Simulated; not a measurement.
Results of a calculation; reference values are marked as such.
Species: I13+. Configuration: [Ar] 3d10 4s2 4p5 4d5 (not the ground configuration).

Level of theory: non-relativistic Kohn-Sham, PBE, spin-polarised, spherical densities, point nucleus; open shells are filled with parallel spins first (spin-orbit coupling, left out, can overturn this in heavy ions); relativity is left out, which matters for an element this heavy (a radial shooting solver on a logarithmic mesh with Libxc functionals).

Energy parts (hartree):
part                        energy
total                  -6858.96252
kinetic                 6856.93874
electron-nucleus      -15874.23113
Hartree                 2324.80555
exchange-correlation    -166.47568

Orbitals (lengths in bohr, moments of r in powers of bohr; <r^-3> diverges for s and p1/2):
| orbital | occ. | eigenvalue (hartree) | <r^4> | <1/r> | <r^-3> |
|---|---|---|---|---|---|
| 1s up | 1 | -1173.478 | 3.060e-06 | 52.47 | - |
| 1s down | 1 | -1173.464 | 3.060e-06 | 52.47 | - |
| 2s up | 1 | -185.6391 | 0.0005420 | 12.04 | - |
| 2s down | 1 | -185.5418 | 0.0005418 | 12.05 | - |
| 2p up | 3 | -175.0927 | 0.0003526 | 12.05 | 4894 |
| 2p down | 3 | -175.0131 | 0.0003523 | 12.06 | 4897 |
| 3s up | 1 | -45.34982 | 0.02243 | 4.408 | - |
| 3s down | 1 | -45.29404 | 0.02227 | 4.410 | - |
| 3p up | 3 | -40.92745 | 0.02139 | 4.336 | 924.9 |
| 3p down | 3 | -40.86406 | 0.02123 | 4.337 | 924.9 |
| 3d up | 5 | -32.73918 | 0.01712 | 4.208 | 150.8 |
| 3d down | 5 | -32.64992 | 0.01697 | 4.208 | 150.7 |
| 4s up | 1 | -15.43820 | 0.5065 | 1.901 | - |
| 4s down | 1 | -15.08482 | 0.5126 | 1.900 | - |
| 4p up | 3 | -13.80722 | 0.5788 | 1.824 | 210.4 |
| 4p down | 2 | -13.45762 | 0.5893 | 1.821 | 209.9 |
| 4d up | 5 | -10.95954 | 0.7675 | 1.664 | 29.92 |
| 4d down | 0 | -10.62224 | 0.7946 | 1.657 | 29.77 |

The highest occupied level is 4d up at -298.22 eV. The density falls to 0.001 e/bohr^3 at r = 1.93 bohr. Summed over all electrons, <r^2> = 9.970 bohr^2, which gives a Langevin (diamagnetic) susceptibility term of -7.9 x 10^-6 cm^3/mol. Spin moment in Bohr magnetons: 6. The spin density at the nucleus is -3.208 e/bohr^3 (1s -0.835, 2s -2.080, 3s -0.374, 4s 0.081). The electron density at the nucleus is 1.051e+05 e/bohr^3. Virial ratio -V/T = 2.00030.

The run behind this took 0.23 s of wall time on one thread (processor not recorded).
